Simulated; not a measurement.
Values are calculated unless marked as measured or tabulated.
Species: the ytterbium ion Yb+. Configuration: [Kr] 4d10 4f14 5s2 5p5 6s1 6p1 (not the ground configuration). Level of theory: scalar-relativistic Kohn-Sham, PBEsol, spin-polarised, spherical densities, point nucleus; open shells are filled with parallel spins first (spin-orbit coupling, left out, can overturn this in heavy ions) (a radial shooting solver on a logarithmic mesh with Libxc functionals).

Local quantities along the radius. ELF = 1/(1 + alpha^2) is the electron localisation function; alpha = (tau - tau_W)/tau_unif compares the Pauli kinetic energy density with that of the uniform gas (summed over spins); r v_xc is r times the local exchange-correlation potential of spin up (hartree bohr). tau is taken from the large components.

r (bohr)     ELF    alpha    r v_xc
0.0008379  0.999  0.02308  -0.09822
0.001145   0.999  0.02397   -0.1145
0.001564   0.999  0.02573   -0.1378
0.002137   0.999  0.02881   -0.1688
0.002919   0.999  0.03404   -0.2082
0.003988   0.998  0.04308   -0.2563
0.005448   0.996  0.05956   -0.3121
0.007442   0.992  0.09217   -0.3727
0.01017    0.974   0.1640   -0.4320
0.01378    0.900   0.3330   -0.4804
0.01882    0.641   0.7488   -0.5139
0.02572    0.354    1.351   -0.5423
0.03513    0.401    1.221   -0.6264
0.048      0.668   0.7046   -0.7744
0.06557    0.728   0.6109   -0.8804
0.08958    0.459    1.086   -0.8974
0.1224     0.386    1.262   -0.9709
0.1672     0.694   0.6644    -1.174
0.2266     0.623   0.7776    -1.186
0.3096     0.250    1.730    -1.072
0.4229     0.624   0.7757    -1.330
0.5778     0.673   0.6976    -1.403
0.7893     0.395    1.236    -1.230
1.078      0.405    1.213    -1.166
1.473      0.500    1.000    -1.086
2.013      0.205    1.968   -0.8489
2.75       0.176    2.163   -0.7536
3.726      0.667   0.7063   -0.8327
5.091      0.551   0.9019   -0.6154
6.955      0.115    2.771   -0.4168
9.501      0.004    15.96   -0.2545

On this mesh the ELF has minima near r = 0.030, 0.10, 0.31, 0.92, 2.3 bohr, which separate the shells, and maxima near 0.056 (0.74), 0.19 (0.73), 0.50 (0.71), 1.5 (0.50), 4.4 (0.68).

Cost: the calculation behind this took 0.36 s on one thread of Intel Xeon Platinum 8488C. The host was shared, so the time is rough.
